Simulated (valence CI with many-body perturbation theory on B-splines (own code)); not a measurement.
**Level structure of Sg CII**

Method: relativistic CI+MBPT: three valence electrons over a frozen Dirac-Fock core [He], a basis of 11 s, 11 p, 10 d, 8 f, 5 g, 2 h functions for each j, with the one-electron correlation potential Σ1 (screened to all orders), the two-electron term Σ2, the three-electron term Σ3, Breit, model QED; selected single and double excitations, second order for the rest, scaled by the run's own slope (own B-spline code, finite nucleus).

No measured spectrum was set against this ion. As an estimate, large intervals hold to a few tenths of a per cent, small ones and those within an open d or f shell to about a per cent.

Levels 136 to 180 of 195, with energies above the lowest level, (2s^2 2p1/2) J=1/2. "Leading %" is the weight of the configuration and term that name the level; weights of strongly mixed levels are sums over their largest components and can fall short, so below about 35 % the name and the second component can differ from the true leading terms, or belong to a minority configuration. In the jj column 3d3/2^4 stands for four electrons in 3d with j = 3/2. Lifetimes count E1, E2, E3, M1 and M2 decay at the calculated energies, and are blank where another channel may lead or the interval is too uncertain; long ones can be off by a factor of two.

```csv
No.,Configuration,Term,J,E (× 10³ cm⁻¹),Leading %,Second component,Leading jj,Lifetime
136,2p²3d,⁴D,7/2,313970,48,37 % 2p²3d ⁴F,2p1/2 2p3/2 3d5/2 (100 %),1.45 fs
137,2p²3d,²G,9/2,314060,66,34 % 2p²3d ⁴F,2p1/2 2p3/2 3d5/2 (100 %),1.63 fs
138,2p²3d,²P,3/2,314170,48,22 % 2p²3d ⁴P,2p1/2 2p3/2 3d5/2 (100 %),178 as
139,2p²3d,²F,5/2,314180,42,22 % 2p²3d ²D,2p1/2 2p3/2 3d5/2 (100 %),167 as
140,2p²3d,⁴P,5/2,314340,41,41 % 2p²3d ²D,2p1/2 2p3/2 3d5/2 (100 %),87.2 as
141,2p²3d,²F,7/2,314380,72,16 % 2p²3d ⁴F,2p1/2 2p3/2 3d5/2 (100 %),85.5 as
142,2p²3d,²D,3/2,314560,59,25 % 2p²3d ²P,2p1/2 2p3/2 3d5/2 (100 %),123 as
143,2p²3d,²P,1/2,314600,54,39 % 2p²3d ²S,2p1/2 2p3/2 3d5/2 (100 %),121 as
144,2s²5s,²S,1/2,316210,98,,2s^2 5s (98 %),1.33 fs
145,2s²5p,²P°,1/2,316440,98,,2s^2 5p1/2 (98 %),1.90 fs
146,2s2p5s,⁴P°,1/2,318730,74,25 % 2s2p5s ²P°,2s 2p1/2 5s (100 %),1.40 fs
147,2s2p5p,⁴D,1/2,318930,64,22 % 2s2p5p ²P,2s 2p1/2 5p1/2 (100 %),1.18 fs
148,2s2p5s,⁴P°,3/2,319050,56,44 % 2s2p5s ²P°,2s 2p1/2 5s (100 %),1.37 fs
149,2s2p5s,²P°,1/2,319100,85,15 % 2s2p5s ⁴P°,2s 2p1/2 5s (100 %),1.44 fs
150,2s2p5p,⁴D,3/2,319240,38,36 % 2s2p5p ²D,2s 2p1/2 5p1/2 (100 %),933 as
151,2s2p5p,⁴P,1/2,319330,39,21 % 2s2p5p ²P,2s 2p1/2 5p1/2 (100 %),1.40 fs
152,2s²5p,²P°,3/2,320620,98,,2s^2 5p3/2 (98 %),5.30 fs
153,2s²5d,²D,3/2,320750,98,,2s^2 5d3/2 (98 %),503 as
154,2s²5d,²D,5/2,321720,98,,2s^2 5d5/2 (98 %),617 as
155,2s²5f,²F°,5/2,321780,98,,2s^2 5f5/2 (98 %),1.11 fs
156,2s²5f,²F°,7/2,322220,98,,2s^2 5f7/2 (98 %),1.19 fs
157,2s²5g,²G,7/2,322230,98,,2s^2 5g7/2 (98 %),2.05 fs
158,2s²5g,²G,9/2,322490,98,,2s^2 5g9/2 (98 %),2.11 fs
159,2s2p5p,⁴P,3/2,323140,29,27 % 2s2p5p ⁴D,2s 2p1/2 5p3/2 (100 %),2.73 fs
160,2p²5s,⁴P,1/2,323200,40,30 % 2p²5s ²S,2p1/2^2 5s (90 %),1.43 fs
161,2s2p5d,⁴F°,3/2,323240,54,16 % 2s2p5d ²D°,2s 2p1/2 5d3/2 (100 %),857 as
162,2p²5p,²P°,1/2,323380,44,34 % 2p²5p ⁴D°,2p1/2^2 5p1/2 (91 %),501 as
163,2s2p5p,²D,5/2,323460,44,40 % 2s2p5p ⁴D,2s 2p1/2 5p3/2 (100 %),5.50 fs
164,2s2p5p,²D,3/2,323470,37,27 % 2s2p5p ²P,2s 2p1/2 5p3/2 (100 %),1.90 fs
165,2s2p5p,²P,1/2,323490,41,20 % 2s2p5p ²S,2s 2p1/2 5p3/2 (92 %),1.43 fs
166,2s2p5d,²F°,5/2,323560,39,35 % 2s2p5d ⁴F°,2s 2p1/2 5d3/2 (100 %),1.55 fs
167,2s2p5d,²D°,3/2,323580,29,22 % 2s2p5d ⁴F°,2s 2p1/2 5d3/2 (100 %),512 as
168,2s2p5d,⁴D°,1/2,323610,47,40 % 2s2p5d ²P°,2s 2p1/2 5d3/2 (93 %),561 as
169,2s2p5d,⁴D°,5/2,324220,27,24 % 2s2p5d ²F°,2s 2p1/2 5d5/2 (100 %),613 as
170,2s2p5f,⁴G,5/2,324270,43,19 % 2s2p5f ⁴F,2s 2p1/2 5f5/2 (100 %),1.14 fs
171,2s2p5d,²F°,7/2,324540,44,34 % 2s2p5d ⁴F°,2s 2p1/2 5d5/2 (100 %),611 as
172,2s2p5d,²F°,5/2,324560,33,30 % 2s2p5d ²D°,2s 2p1/2 5d5/2 (100 %),613 as
173,2s2p5d,²P°,3/2,324560,40,29 % 2s2p5d ²D°,2s 2p1/2 5d5/2 (100 %),617 as
174,2s2p5f,²G,7/2,324590,41,32 % 2s2p5f ⁴G,2s 2p1/2 5f5/2 (100 %),1.16 fs
175,2s2p5f,⁴G,5/2,324600,31,31 % 2s2p5f ²F,2s 2p1/2 5f5/2 (100 %),1.14 fs
176,2s2p5f,⁴F,3/2,324610,45,44 % 2s2p5f ²D,2s 2p1/2 5f5/2 (100 %),1.12 fs
177,2s2p5f,²G,7/2,324720,25,25 % 2s2p5f ⁴F,2s 2p1/2 5f7/2 (100 %),1.21 fs
178,2s2p5g,⁴H°,7/2,324720,41,20 % 2s2p5g ⁴G°,2s 2p1/2 5g7/2 (100 %),2.05 fs
179,2s2p5g,⁴F°,9/2,324980,26,24 % 2s2p5g ⁴G°,2s 2p1/2 5g9/2 (100 %),2.11 fs
180,2s2p5f,²G,9/2,325040,44,31 % 2s2p5f ⁴G,2s 2p1/2 5f7/2 (100 %),1.21 fs
```

The calculation behind this needed 1.8 min (wall time) on one thread of Intel Xeon Platinum 8259CL (Skylake/Cascade Lake). The host was shared, so the time is rough.
